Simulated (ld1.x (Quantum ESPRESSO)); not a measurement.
## revPBE PAW dataset for nitrogen, fully relativistic all-electron reference.

ld1.x (Quantum ESPRESSO) 7.5 was run on this input:

```
&input
   title='N', zed=7., rel=2, dft='REVPBE', iswitch=3,
   config='[He] 2s2 2p3', rel_dist='average',
   nld=3, rlderiv=2.55, eminld=-3.0, emaxld=5.0, deld=0.02
 /
 &inputp
   pseudotype=3, lpaw=.true., tm=.true., lloc=-1, rcloc=0.95,
   nlcc=.true., new_core_ps=.true., rcore=1.25,
   which_augfun='PSQ', rmatch_augfun_nc=.true.,
   file_pseudopw='N.UPF', file_wfcaegen='ae.wfc', file_wfcncgen='nc.wfc', file_beta='beta', file_chi='chi', file_wfcusgen='us.wfc'
 /
4
2S  1  0   2.00   0.00  1.00  1.20  0.0
2S  1  0   0.00   1.75  1.00  1.20  0.0
2P  2  1   3.00   0.00  2.00  2.35  0.0
2P  2  1   0.00  -0.05  2.00  2.35  0.0
 &test
   configts(1)='2s2 2p3'
 /
```

Command:

```bash
ld1.x < N.in > N.out
```

The program printed (shortened: banner, matrices, multipoles, cross overlaps and the repeated all-electron block are left out):

```
Program LD1 v.7.5
     --------------------------- All-electron run ----------------------------

     N
     dirac relativistic calculation

     atomic number is  7.00
     dft =REVPBE   lsd =0 sic =0 latt =0  beta=0.20 tr2=1.0E-14
     Exchange-correlation= REVPBE
                           (   1   4   4   4   0   0   0)
     mesh =1085 r(mesh) =  99.89202 a.u. xmin = -7.00 dx = 0.01250
     1 Ry =  13.60569312 eV, c = 137.03599908

     n l j   nl                  e(Ry)          e(Ha)          e(eV)
     Spin orbit split results
     1 0 0.5 1S 1( 2.00)       -28.2962       -14.1481      -384.9888
     2 0 0.5 2S 1( 2.00)        -1.3684        -0.6842       -18.6185
     2 1 0.5 2P 1( 1.00)        -0.5180        -0.2590        -7.0479
     2 1 1.5 2P 1( 2.00)        -0.5166        -0.2583        -7.0289
     Averaged results
     1 0     1S 1( 2.00)       -28.2962       -14.1481      -384.9888
     2 0     2S 1( 2.00)        -1.3684        -0.6842       -18.6185
     2 1     2P 1( 3.00)        -0.5171        -0.2585        -7.0353

     final scf error:  4.8E-15 reached in  25 iterations

     Etot =    -109.013883 Ry,     -54.506942 Ha,   -1483.209445 eV

     Ekin =     108.803272 Ry,      54.401636 Ha,    1480.343934 eV
     Encl =    -256.337403 Ry,    -128.168701 Ha,   -3487.648037 eV
     Eh   =      51.768053 Ry,      25.884026 Ha,     704.340236 eV
     Exc  =     -13.247806 Ry,      -6.623903 Ha,    -180.245578 eV

     normalization and overlap integrals

     s(1S/1S) =  1.000000  <r> =   0.2294  <r2> =    0.0712  r(max) =   0.1483
     s(2S/2S) =  1.000000  <r> =   1.3176  <r2> =    2.1071  r(max) =   1.0167
     s(2P/2P) =  1.000000  <r> =   1.4843  <r2> =    2.9215  r(max) =   0.9793
     s(2P/2P) =  1.000000  <r> =   1.4861  <r2> =    2.9286  r(max) =   0.9793

     ------------------------ End of All-electron run ------------------------

     --------------------- Generating PAW atomic setup --------------------

      Generating local potential from pseudized AE potential:
      Matching radius rcloc =   0.9500

      Local pseudo, rcloc= 0.955 Estimated cut-off energy=    26.33 Ry

      Computing core charge for nlcc:

       r > 1.26 : true rho core
      Core charge pseudized with two Bessel functions
      Integrated core pseudo-charge :   0.01

     Fully relativistic calculation: |psi|^2

     Wfc 2S LC norm =  0.99993686 SC norm =  0.00006269 missing  0.00000044
     Speed at rcutus      1.004 a.u.,  v/c =  0.007323,  (v/c)^2 =  0.00005363

     Wfc 2P LC norm =  0.99995159 SC norm =  0.00004828 missing  0.00000013
     Speed at rcutus      0.106 a.u.,  v/c =  0.000775,  (v/c)^2 =  0.00000060

     Wfc 2P LC norm =  0.99995168 SC norm =  0.00004704 missing  0.00000128
     Speed at rcutus      0.108 a.u.,  v/c =  0.000785,  (v/c)^2 =  0.00000062
      Wfc-us  2S rcutus= 1.196  Estimated cut-off energy=    32.19 Ry
      Wfc-us  2S rcutus= 1.196  Estimated cut-off energy=    41.41 Ry
      Wfc-us  2P rcutus= 2.349  Estimated cut-off energy=    14.64 Ry
      Wfc-us  2P rcutus= 2.349  Estimated cut-off energy=    14.64 Ry
      Wfc-us  2P rcutus= 2.349  Estimated cut-off energy=    23.42 Ry
      Wfc-us  2P rcutus= 2.349  Estimated cut-off energy=    23.37 Ry

     Required augmentation: PSQ   radius:    2.350000

     Q pseudized with Bessel functions
     Expected ecutrho=     191.4898 due to l1=  0   l2=  1

     Estimated PAW energy =  -27.722541 Ryd

     ------------------- End of pseudopotential generation -------------------

     Computing logarithmic derivative in   2.54813
     Computing logarithmic derivative in   2.54813
     Computing the partial wave expansion
     R is outside the sphere for l=    0 j= 0.50
     R is outside the sphere for l=    0 j= 0.50
     R is outside the sphere for l=    1 j= 0.50
     R is outside the sphere for l=    1 j= 0.50
     R is outside the sphere for l=    1 j= 1.50
     R is outside the sphere for l=    1 j= 1.50

     ---------------------- Testing the pseudopotential ----------------------

     N
     dirac relativistic calculation

     atomic number is  7.00   valence charge is  5.00
     dft = SLA  PW   REVX PBC   lsd =0 sic =0 latt =0  beta=0.20 tr2=1.0E-14
     mesh =1085 r(mesh) =  99.89202 xmin = -7.00 dx = 0.01250

     n l  j  nl             e AE (Ry)       e PS (Ry)    De AE-PS (Ry)
     1 0 0.5 2S   1( 2.00)       -1.36843       -1.36844        0.00001
     2 1 0.5 2P   1( 1.00)       -0.51801       -0.51801        0.00000
     2 1 1.5 2P   1( 2.00)       -0.51662       -0.51662        0.00000

     eps = 9.1E-16  iter =  4

     Etot =    -109.013883 Ry,     -54.506942 Ha,   -1483.209445 eV
     Etotps =   -27.722562 Ry,     -13.861281 Ha,    -377.184665 eV

     Ekin =      20.397354 Ry,      10.198677 Ha,     277.520140 eV
     Encl =     -51.210219 Ry,     -25.605110 Ha,    -696.750529 eV
     Ehrt =      16.338111 Ry,       8.169056 Ha,     222.291330 eV
     Ecxc =     -13.247808 Ry,      -6.623904 Ha,    -180.245606 eV
     (Ecc =      -0.003336 Ry,      -0.001668 Ha,      -0.045390 eV)

     ---------------------- End of pseudopotential test ----------------------
```

Generation and configuration tests took about 7.4 s on one core of a shared server CPU.

Transferability test of the new file with ld1.x, input:

```
&input
   title='N', zed=7., rel=2, dft='REVPBE', iswitch=2,
   config='[He] 2s2 2p3', rel_dist='average'
 /
 &test
   file_pseudo='N.UPF', nconf=8,
   configts(1)='2s2 2p3',
   configts(2)='2s2 2p2',
   configts(3)='2s2 2p1',
   configts(4)='2s2 2p0',
   configts(5)='2s1 2p3',
   configts(6)='2s0 2p5',
   configts(7)='2s1 2p0',
   configts(8)='2s2 2p3.3'
 /
```

```bash
ld1.x < N.test.in > N.test.out
```

Pseudopotential blocks of its output, shortened (energy terms left out; the distinct warnings before each block abridged to one line each):

```
     ---------------------- Testing the pseudopotential ----------------------

     n l  j  nl             e AE (Ry)       e PS (Ry)    De AE-PS (Ry)
     1 0 0.5 2S   1( 2.00)       -1.36843       -1.36844        0.00001
     2 1 0.5 2P   1( 1.00)       -0.51801       -0.51801        0.00000
     2 1 1.5 2P   1( 2.00)       -0.51662       -0.51662        0.00000

     eps = 9.1E-16  iter =  4

     Etot =    -109.013883 Ry,     -54.506942 Ha,   -1483.209444 eV
     Etotps =   -27.722562 Ry,     -13.861281 Ha,    -377.184665 eV

     ---------------------- End of pseudopotential test ----------------------

          ---------------------- Testing the pseudopotential ----------------------

     n l  j  nl             e AE (Ry)       e PS (Ry)    De AE-PS (Ry)
     1 0 0.5 2S   1( 2.00)       -2.38935       -2.39130        0.00195
     2 1 0.5 2P   1( 0.67)       -1.51733       -1.52022        0.00289
     2 1 1.5 2P   1( 1.33)       -1.51558       -1.51707        0.00149

     eps = 9.8E-15  iter = 18

     Etot =    -108.019036 Ry,     -54.009518 Ha,   -1469.673855 eV
     Etotps =   -26.727722 Ry,     -13.363861 Ha,    -363.649180 eV
     dEtot_ae =       0.994847 Ry
     dEtot_ps =       0.994840 Ry,   Delta E=       0.000008 Ry

     ---------------------- End of pseudopotential test ----------------------

          ---------------------- Testing the pseudopotential ----------------------

     n l  j  nl             e AE (Ry)       e PS (Ry)    De AE-PS (Ry)
     1 0 0.5 2S   1( 2.00)       -3.61693       -3.62572        0.00880  !
     2 1 0.5 2P   1( 0.33)       -2.75240       -2.75804        0.00564  !
     2 1 1.5 2P   1( 0.67)       -2.75024       -2.75478        0.00455

     eps = 3.8E-15  iter =  9

     Etot =    -105.903358 Ry,     -52.951679 Ha,   -1440.888592 eV
     Etotps =   -24.607453 Ry,     -12.303727 Ha,    -334.801454 eV
     dEtot_ae =       3.110525 Ry
     dEtot_ps =       3.115109 Ry,   Delta E=      -0.004583 Ry

     ---------------------- End of pseudopotential test ----------------------

          Warning: convergence not achieved
     ---------------------- Testing the pseudopotential ----------------------

     n l  j  nl             e AE (Ry)       e PS (Ry)    De AE-PS (Ry)
     1 0 0.5 2S   1( 2.00)       -5.00980       -5.01145        0.00165
     2 1 0.5 2P   1( 0.00)       -4.18647       -4.17012       -0.01635  !
     2 1 1.5 2P   1( 0.00)       -4.18381       -4.16637       -0.01745  !

     eps = 2.3E-02  iter =201

     Etot =    -102.450789 Ry,     -51.225394 Ha,   -1393.913995 eV
     Etotps =   -21.158899 Ry,     -10.579450 Ha,    -287.881491 eV
     dEtot_ae =       6.563094 Ry
     dEtot_ps =       6.563662 Ry,   Delta E=      -0.000568 Ry

     ---------------------- End of pseudopotential test ----------------------

          ---------------------- Testing the pseudopotential ----------------------

     n l  j  nl             e AE (Ry)       e PS (Ry)    De AE-PS (Ry)
     1 0 0.5 2S   1( 1.00)       -2.39802       -2.40044        0.00242
     2 1 0.5 2P   1( 1.00)       -1.52590       -1.52937        0.00347
     2 1 1.5 2P   1( 2.00)       -1.52416       -1.52603        0.00187

     eps = 2.1E-15  iter = 13

     Etot =    -107.145770 Ry,     -53.572885 Ha,   -1457.792472 eV
     Etotps =   -25.854441 Ry,     -12.927221 Ha,    -351.767592 eV
     dEtot_ae =       1.868113 Ry
     dEtot_ps =       1.868120 Ry,   Delta E=      -0.000007 Ry

     ---------------------- End of pseudopotential test ----------------------

          ---------------------- Testing the pseudopotential ----------------------

     n l  j  nl             e AE (Ry)       e PS (Ry)    De AE-PS (Ry)
     1 0 0.5 2S   1( 0.00)       -1.43145       -1.43204        0.00059
     2 1 0.5 2P   1( 1.67)       -0.57857       -0.57895        0.00038
     2 1 1.5 2P   1( 3.33)       -0.57715       -0.57752        0.00038

     eps = 1.5E-16  iter = 12

     Etot =    -107.308414 Ry,     -53.654207 Ha,   -1460.005351 eV
     Etotps =   -26.016894 Ry,     -13.008447 Ha,    -353.977873 eV
     dEtot_ae =       1.705469 Ry
     dEtot_ps =       1.705668 Ry,   Delta E=      -0.000198 Ry

     ---------------------- End of pseudopotential test ----------------------

          Warning: convergence not achieved
     Warning: n=2, l=1 expected 0 nodes, found 1
     ---------------------- Testing the pseudopotential ----------------------

     n l  j  nl             e AE (Ry)       e PS (Ry)    De AE-PS (Ry)
     1 0 0.5 2S   1( 1.00)       -6.43585       -6.43929        0.00344
     2 1 0.5 2P   1( 0.00)       -5.68910       -5.66662       -0.02249  !
     2 1 1.5 2P   1( 0.00)       -5.68592       -5.64960       -0.03632  !

     eps = 1.4E-02  iter =201

     Etot =     -96.729484 Ry,     -48.364742 Ha,   -1316.071669 eV
     Etotps =   -15.435237 Ry,      -7.717618 Ha,    -210.007095 eV
     dEtot_ae =      12.284400 Ry
     dEtot_ps =      12.287325 Ry,   Delta E=      -0.002925 Ry

     ---------------------- End of pseudopotential test ----------------------

          ---------------------- Testing the pseudopotential ----------------------

     n l  j  nl             e AE (Ry)       e PS (Ry)    De AE-PS (Ry)
     1 0 0.5 2S   1( 2.00)       -1.11402       -1.11526        0.00124
     2 1 0.5 2P   1( 1.10)       -0.27414       -0.27564        0.00150
     2 1 1.5 2P   1( 2.20)       -0.27284       -0.27418        0.00134

     eps = 5.1E-15  iter = 16

     Etot =    -109.131684 Ry,     -54.565842 Ha,   -1484.812204 eV
     Etotps =   -27.840579 Ry,     -13.920289 Ha,    -378.790369 eV
     dEtot_ae =      -0.117801 Ry
     dEtot_ps =      -0.118017 Ry,   Delta E=       0.000216 Ry

     ---------------------- End of pseudopotential test ----------------------
```
